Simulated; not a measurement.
Input (CCSD(T)/aug-cc-pVDZ):

Input:
```yaml
crystal:
  periodic: [false, false, false]
  atoms:
    - {symbol: F, position_ang: [-0.00000000, -0.00000000, -1.72816969]}
    - {symbol: F, position_ang: [0.00000000, 0.00000000, 0.00000000]}
    - {symbol: F, position_ang: [0.00000000, 0.00000000, 1.72816969]}
basis:
  gaussian:
    orbitals: aug-cc-pVDZ
total_charge: -1
magnetization: {spin_polarized: true, initial_magnetization: 2}
correlation: {method: ccsd_t, electrons: outside_noble_gas}
```

End of the output:

```
integrals: 0.06 GiB planned
631 factors; integrals over basis functions are off by at most 8.0e-4 eV
mean field: 0.17 GiB planned
mean field evaluation 1: about -8108.3939 eV, gradient 2.5e1 eV
mean field evaluation 2: about -8108.4632 eV, gradient 2.5e1 eV
mean field evaluation 4: about -8110.6486 eV, gradient 5.8e0 eV
mean field evaluation 8: about -8111.0125 eV, gradient 1.1e0 eV
mean field evaluation 16: about -8111.1509 eV, gradient 1.4e-4 eV
mean field evaluation 32: about -8111.4450 eV, gradient 3.8e0 eV
mean field evaluation 64: about -8111.1509 eV, gradient 1.1e-2 eV
mean field evaluation 96: about -8113.3738 eV, gradient 1.3e0 eV
mean field evaluation 128: about -8111.1509 eV, gradient 2.8e-2 eV
mean field evaluation 160: about -8104.9709 eV, gradient 1.7e1 eV
mean field evaluation 192: about -8111.1509 eV, gradient 1.3e-3 eV
mean field evaluation 224: about -8108.9572 eV, gradient 1.1e0 eV
mean field evaluation 256: about -8107.4161 eV, gradient 5.9e-1 eV
mean field evaluation 288: about -8108.2123 eV, gradient 4.8e-2 eV
mean field evaluation 320: about -8104.9501 eV, gradient 2.9e1 eV
mean field evaluation 352: about -8113.3973 eV, gradient 1.2e-3 eV
mean field evaluation 384: about -8109.1697 eV, gradient 9.1e-2 eV
mean field evaluation 416: about -8110.3941 eV, gradient 3.7e-2 eV
mean field evaluation 448: about -8110.3309 eV, gradient 3.3e-1 eV
mean field -8113.39734605 eV, -298.1618530092 hartree, gradient 1.9e-6 eV, S^2 2.029617; 11 other end points of the search recorded, 0 dependent functions left out
determinant -8113.39734605 eV, -298.1618530092 hartree, with singles and doubles -8130.03976277 eV, -298.7734505429 hartree
determinant -8111.15090127 eV, -298.0792976862 hartree, with singles and doubles -8128.83218028 eV, -298.7290727048 hartree
determinant -8110.94328140 eV, -298.0716677968 hartree, with singles and doubles -8128.93627092 eV, -298.7328979654 hartree
determinant -8110.39407683 eV, -298.0514849009 hartree, with singles and doubles -8128.04528305 eV, -298.7001547650 hartree
3 core orbitals not correlated
reference -8113.39734605 eV, -298.1618530092 hartree; 12, 10 occupied and 54, 56 virtual orbitals, 631 factors
second order -16.03168568 eV of doubles, -0.00000000 eV of singles
coupled cluster: 0.30 GiB planned
cycle   1  -16.64635729 eV  change   -3.9e-3 eV  update   1.8e-3
cycle   2  -16.64641297 eV  change   -5.6e-5 eV  update   1.3e-3
cycle   3  -16.64688700 eV  change   -4.7e-4 eV  update   7.6e-4
cycle   4  -16.64731498 eV  change   -4.3e-4 eV  update   2.1e-4
cycle   5  -16.64790216 eV  change   -5.9e-4 eV  update   9.6e-5
cycle   6  -16.64795147 eV  change   -4.9e-5 eV  update   2.4e-5
cycle   7  -16.64798376 eV  change   -3.2e-5 eV  update   7.8e-6
cycle   8  -16.64799233 eV  change   -8.6e-6 eV  update   3.3e-6
perturbative correction -0.40355683 eV, -0.0148304398 hartree
Total energy: -8130.44889521 eV, -298.7884858829 hartree
```

This state (charge -1, triplet) is run at the relaxed geometry of the species with charge -1 and multiplicity 1, and is a spin state other than that species' own.
